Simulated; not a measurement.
Reactions of `ClB[TeH]`.

Program: an electronic-structure code. Geometries: PBE0-D4/def2-TZVP. ΔE: electronic, gas phase. CCSD(T)/CBS is the MP2 limit (def2-TZVPP, def2-QZVPP) plus CCSD(T) − MP2 in def2-TZVPP, frozen cores. This one scheme is used for every species. Elements past krypton have def2 core potentials. For Se, Te outer-core shells are correlated without core-valence functions, which leaves a few kJ/mol of doubt a bond. Scalar relativity is left out up to krypton. One conformer a species, not always the lowest. Close contacts that the SMILES don't draw, and that count in the energies: Te···Al 2.86 Å in `[CH3][AlH][CH2][TeH]`.

```json
{"reaction": "`ClB[TeH]` + `[CH3][AlH][CH3]` → `[CH3][AlH][CH2][TeH]` + `BCl`", "CCSD(T)/CBS(def2) (kcal/mol)": "16.1"}
{"reaction": "`ClB[TeH]` + `O[SiH2][SeH]` → `OB[TeH]` + `Cl[SiH2][SeH]`", "CCSD(T)/CBS(def2) (kcal/mol)": "-7.2"}
{"reaction": "`ClB[TeH]` + `C[CH2][AlH][CH2]N` → `C[CH2][AlH][TeH]` + `NCBCl`", "CCSD(T)/CBS(def2) (kcal/mol)": "-23.1"}
{"reaction": "`ClB[TeH]` + H₂O → `OBCl` + H₂Te", "CCSD(T)/CBS(def2) (kcal/mol)": "-18.2"}
{"reaction": "`ClB[TeH]` + `BF` → `FBBCl` + H₂Te", "CCSD(T)/CBS(def2) (kcal/mol)": "?"}
{"reaction": "`ClB[TeH]` + H₂ → `B[TeH]` + HCl", "CCSD(T)/CBS(def2) (kcal/mol)": "14.5"}
{"reaction": "`ClB[TeH]` + `COC(=S)SC` → `COC(=S)[TeH]` + `CSBCl`", "CCSD(T)/CBS(def2) (kcal/mol)": "?"}
{"reaction": "`ClB[TeH]` + `C=O` → `O=CB[TeH]` + HCl", "CCSD(T)/CBS(def2) (kcal/mol)": "19.6"}
{"reaction": "`ClB[TeH]` + `O[Si](O)(O)S` → `OBCl` + `O[Si](O)(S)[TeH]`", "CCSD(T)/CBS(def2) (kcal/mol)": "?"}
{"reaction": "`ClB[TeH]` + H₂O → `OB[TeH]` + HCl", "CCSD(T)/CBS(def2) (kcal/mol)": "-7.3"}
```

Fill in the missing values. (Best estimate.)

The calculation gave: `ClB[TeH]` + `BF` → `FBBCl` + H₂Te: +22.0 kcal/mol; `ClB[TeH]` + `COC(=S)SC` → `COC(=S)[TeH]` + `CSBCl`: -1.2 kcal/mol; `ClB[TeH]` + `O[Si](O)(O)S` → `OBCl` + `O[Si](O)(S)[TeH]`: -5.7 kcal/mol.

Largest T1 diagnostic: 0.017, for `O=CB[TeH]`.

Wall-clock times of runs on species here (2 to 15 atoms): PBE0-D4/def2-TZVPP single point (25 runs), 0.05 to 6.5 s each on 2 to 4 threads, plus one NVIDIA H100 GPU for one of the runs; PBE0-D4/def2-TZVP vibrational analysis (21 runs), 0.15 s to 4.6 min each on 2 to 4 threads. They ran on various AMD EPYC, Arm Neoverse and Intel Xeon processors (where recorded). Some hosts and some GPUs were shared, so the times are rough. The program was a development build.
